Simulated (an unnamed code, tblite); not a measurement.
Isomers of AsS$_{2}$⁺ (singlet), found by a short tight-binding search and relaxed with PBE0-D4/def2-TZVP in the unnamed code.

The xTB rows come from tblite. Correlated methods freeze 19 core orbitals; core or outer-core shells of As are correlated, in sets that lack core-valence functions.

B: At CCSD(T)/def2-TZVPP T1 of the charge 1 singlet is large (up to 0.022), so the single-reference result is doubtful.

Other spin states were run for one of them alone.

A:

Cartesian coordinates in Å:
```
As 0.000 0.000 0.000
S -0.439 -1.880 -0.294
S 0.439 1.880 0.294
```

B:

```
atom   x (Å)   y (Å)   z (Å)
 As1  -0.855  -0.523   0.675
  S2  -0.014   1.244  -0.135
  S3   0.869  -0.721  -0.540
```

**Question.** Estimate which lies lowest at each level, and how far above it the others are (kcal/mol).

**Answer.** 
```
               level     A    B
            GFN1-xTB   0.0  7.5
            GFN2-xTB  16.6  0.0
       HF/def2-TZVPP  18.3  0.0
    PBE-D4/def2-TZVP  15.6  0.0
   BLYP-D4/def2-TZVP  14.3  0.0
 r2SCAN-D4/def2-TZVP  12.8  0.0
r2SCANh-D4/def2-TZVP  13.8  0.0
   PBE0-D4/def2-TZVP  17.2  0.0
      MP2/def2-TZVPP   9.3  0.0
     CCSD/def2-TZVPP  15.1  0.0
  CCSD(T)/def2-TZVPP  12.8  0.0
```
Point groups (tolerance 0.1 Å): A D∞h, B C2v. Lower isomers may exist.

Time and hardware: 16 timed runs behind this (inputs of 3 atoms), on 1 to 4 threads of Arm Neoverse V1. Of these: CCSD(T)/def2-TZVPP single point in the unnamed code (2 runs), 3.2 to 3.5 s each on 4 threads. Each time covers all that its run computed. The hosts were shared, so the times are rough. The unnamed code was a development build.
